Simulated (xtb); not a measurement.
xtb input:

```bash
xtb mol.xyz --gfn 2 --ohess tight --chrg 0 --uhf 1
```
mol.xyz:
```
17

C     -1.57421353     0.97294910     0.59078976
C     -0.40013202    -0.03216928     0.44809210
C     -0.92989068    -1.30637553    -0.17598854
C      0.80544985     0.61489896    -0.32448019
C      1.99569221    -0.23855796    -0.37920095
O      3.08392994     0.46561476    -0.96716385
H     -1.94575885     1.26751855    -0.38737051
H     -1.20869186     1.92264518     1.06359745
H     -2.33969732     0.57167892     1.17666333
H     -0.10116302    -0.24144078     1.51813531
H     -1.76784129    -1.64310561     0.31876373
H     -1.22266184    -1.12179955    -1.22591610
H     -0.11580898    -2.08280815    -0.16737902
H      0.43409280     0.90325582    -1.35639605
H      1.00120702     1.58538748     0.11299964
H      2.32681787    -0.52438555     0.68919710
H      1.83103537    -1.17529110    -0.93008826
```

Predict the final energy.

-20.29019 Eh (GFN2-xTB).
